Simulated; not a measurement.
Two members of one family (Oligo(p-phenylene)), computed with an electronic-structure code in the gas phase. The two geometries come from different levels. Binding counts from free atoms in the multiplicity of their measured ground term, without zero-point energy. The structures are stationary points that may keep the symmetry of their start.

First: C54H38 (singlet, charge 0, PBE-D4/def2-SVP geometry).

Cartesian coordinates in Å:
```
C -17.496 5.096 -4.602
C -16.853 4.061 -5.300
C -15.547 3.685 -4.960
C -14.851 4.336 -3.914
C -13.468 3.938 -3.554
C -13.017 3.981 -2.214
C -11.715 3.606 -1.875
C -10.797 3.167 -2.858
C -9.416 2.770 -2.498
C -8.732 1.761 -3.215
C -7.430 1.385 -2.876
C -6.746 1.996 -1.800
C -5.368 1.596 -1.438
C -4.443 1.173 -2.420
C -3.142 0.795 -2.078
C -2.699 0.818 -0.736
C -1.321 0.415 -0.372
C -0.626 -0.574 -1.107
C 0.673 -0.955 -0.764
C 1.345 -0.370 0.335
C 2.721 -0.776 0.700
C 3.149 -0.786 2.048
C 4.446 -1.172 2.395
C 5.382 -1.566 1.411
C 6.758 -1.975 1.779
C 7.856 -1.707 0.930
C 9.154 -2.091 1.279
C 9.419 -2.767 2.493
C 10.794 -3.175 2.862
C 11.917 -2.402 2.483
C 13.213 -2.788 2.832
C 13.455 -3.965 3.577
C 14.830 -4.374 3.948
C 15.924 -4.116 3.088
C 17.224 -4.502 3.438
C 17.465 -5.155 4.658
C 16.391 -5.418 5.523
C 15.090 -5.032 5.172
C 12.332 -4.737 3.956
C 11.035 -4.352 3.607
C 8.320 -3.035 3.341
C 7.023 -2.648 2.994
C 4.955 -1.554 0.064
C 3.657 -1.171 -0.282
C 0.651 0.620 1.069
C -0.648 1.002 0.724
C -3.623 1.241 0.247
C -4.923 1.621 -0.096
C -7.430 3.005 -1.083
C -8.731 3.383 -1.423
C -11.248 3.125 -4.198
C -12.551 3.500 -4.537
C -15.512 5.376 -3.222
C -16.818 5.752 -3.561
H -18.522 5.392 -4.870
H -17.378 3.533 -6.112
H -15.063 2.854 -5.496
H -13.716 4.281 -1.419
H -11.412 3.615 -0.817
H -9.247 1.235 -4.034
H -6.943 0.569 -3.431
H -4.740 1.178 -3.480
H -2.439 0.509 -2.876
H -1.131 -1.081 -1.943
H 1.167 -1.755 -1.335
H 2.442 -0.501 2.842
H 4.748 -1.152 3.452
H 7.690 -1.169 -0.016
H 9.981 -1.881 0.584
H 11.765 -1.460 1.934
H 14.059 -2.142 2.552
H 15.744 -3.631 2.117
H 18.057 -4.299 2.747
H 18.486 -5.459 4.933
H 16.568 -5.921 6.486
H 14.261 -5.219 5.872
H 12.484 -5.680 4.503
H 10.189 -4.998 3.887
H 8.491 -3.543 4.303
H 6.190 -2.889 3.672
H 5.652 -1.871 -0.727
H 3.365 -1.159 -1.343
H 1.156 1.125 1.905
H -1.141 1.803 1.295
H -3.328 1.236 1.307
H -5.627 1.907 0.701
H -6.915 3.530 -0.264
H -9.217 4.198 -0.868
H -10.551 2.827 -4.995
H -12.856 3.489 -5.595
H -14.982 5.916 -2.422
H -17.310 6.571 -3.013
```

| level | HOMO (eV) | LUMO (eV) | gap (eV) | binding per atom (eV) |
| --- | --- | --- | --- | --- |
| PBE-D4/def2-SVP | -5.06 | -2.49 | 2.57 | 5.68 |
| PBE0-D4/def2-SVP | -5.85 | -1.83 | 4.03 | 5.56 |

Second: C60H42 (singlet, charge 0, r2SCAN-D4/def2-SVP geometry).

Cartesian coordinates in Å:
```
C -20.218 -2.649 -4.474
C -19.246 -2.795 -5.469
C -17.894 -2.654 -5.157
C -17.479 -2.368 -3.842
C -16.044 -2.220 -3.511
C -15.613 -1.325 -2.513
C -14.263 -1.187 -2.200
C -13.279 -1.933 -2.876
C -11.847 -1.783 -2.549
C -10.857 -1.864 -3.549
C -9.508 -1.713 -3.243
C -9.079 -1.482 -1.920
C -7.646 -1.318 -1.598
C -7.226 -0.502 -0.528
C -5.877 -0.341 -0.228
C -4.879 -0.983 -0.988
C -3.446 -0.796 -0.682
C -2.486 -0.729 -1.710
C -1.137 -0.532 -1.424
C -0.684 -0.404 -0.098
C 0.746 -0.183 0.202
C 1.355 -0.758 1.334
C 2.702 -0.543 1.615
C 3.504 0.264 0.784
C 4.930 0.505 1.088
C 5.864 0.752 0.062
C 7.204 0.999 0.347
C 7.680 1.000 1.671
C 9.100 1.270 1.972
C 9.767 0.604 3.018
C 11.107 0.861 3.298
C 11.842 1.802 2.551
C 13.261 2.081 2.851
C 14.162 2.457 1.835
C 15.499 2.728 2.117
C 16.002 2.632 3.428
C 17.421 2.920 3.727
C 18.113 2.199 4.720
C 19.452 2.472 5.002
C 20.132 3.473 4.298
C 19.457 4.198 3.309
C 18.118 3.925 3.028
C 15.104 2.253 4.444
C 13.766 1.986 4.163
C 11.172 2.471 1.508
C 9.835 2.209 1.223
C 6.751 0.740 2.698
C 5.409 0.503 2.413
C 2.892 0.840 -0.346
C 1.548 0.618 -0.633
C -1.642 -0.482 0.931
C -2.992 -0.669 0.645
C -5.297 -1.801 -2.056
C -6.647 -1.968 -2.349
C -10.069 -1.406 -0.920
C -11.419 -1.549 -1.227
C -13.709 -2.827 -3.875
C -15.059 -2.968 -4.184
C -18.470 -2.226 -2.851
C -19.823 -2.363 -3.164
H -21.278 -2.758 -4.718
H -19.545 -3.008 -6.499
H -17.146 -2.742 -5.950
H -16.347 -0.698 -1.997
H -13.962 -0.456 -1.445
H -11.157 -2.006 -4.592
H -8.774 -1.736 -4.054
H -7.969 0.053 0.053
H -5.586 0.331 0.586
H -2.807 -0.811 -2.752
H -0.416 -0.493 -2.246
H 0.771 -1.416 1.985
H 3.149 -1.043 2.478
H 5.542 0.716 -0.983
H 7.906 1.158 -0.478
H 9.237 -0.160 3.594
H 11.604 0.292 4.088
H 13.818 2.502 0.798
H 16.176 2.982 1.298
H 17.601 1.396 5.258
H 19.974 1.892 5.769
H 21.181 3.686 4.519
H 19.975 4.990 2.761
H 17.593 4.517 2.272
H 15.451 2.204 5.479
H 13.089 1.736 4.984
H 11.697 3.241 0.935
H 9.336 2.774 0.430
H 7.080 0.768 3.741
H 4.710 0.355 3.241
H 3.467 1.508 -0.992
H 1.099 1.111 -1.501
H -1.324 -0.372 1.971
H -3.710 -0.733 1.468
H -4.551 -2.346 -2.642
H -6.934 -2.645 -3.159
H -9.774 -1.271 0.126
H -12.157 -1.519 -0.419
H -12.974 -3.451 -4.393
H -15.360 -3.702 -4.938
H -18.173 -2.032 -1.817
H -20.574 -2.257 -2.376
```

Question: What does the change do? Estimate second minus first.

Answer: 
| level | Δ HOMO (eV) | Δ LUMO (eV) | Δ gap (eV) | Δ binding per atom (eV) |
| --- | --- | --- | --- | --- |
| PBE-D4/def2-SVP | 0.00 | 0.03 | 0.03 | 0.01 |
| PBE0-D4/def2-SVP | -0.01 | 0.03 | 0.04 | 0.01 |

Cost: 13 timed runs behind this (inputs of 92 to 102 atoms) needed 7 s to 2.5 min of wall time each (median 17 s), on one NVIDIA H100 GPU, with 4 to 11 threads of AMD EPYC 7R13. For example: PBE-D4/def2-SVP single point (5 runs, 92 to 102 atoms), 7 to 24 s each on one NVIDIA H100 GPU, with 4 to 11 threads; PBE0-D4/def2-SVP single point (5 runs, 92 to 102 atoms), 8.5 to 46 s each on one NVIDIA H100 GPU, with 4 to 11 threads; r2SCAN-D4/def2-SVP relaxation (102 atoms), 32 s on one NVIDIA H100 GPU, with 11 threads; PBE-D4/def2-SVP relaxation (92 atoms), 2.5 min on one NVIDIA H100 GPU, with 4 threads. Launch command of the longest: `dft run in.yaml --threads 4 --pin off --events-out ev --progress --plain --max-ram 66560MiB --backend cuda --devices 0, --max-vram 37GiB`. This isn't a like-for-like benchmark. The hosts and some GPUs were shared, and the program was a development build.
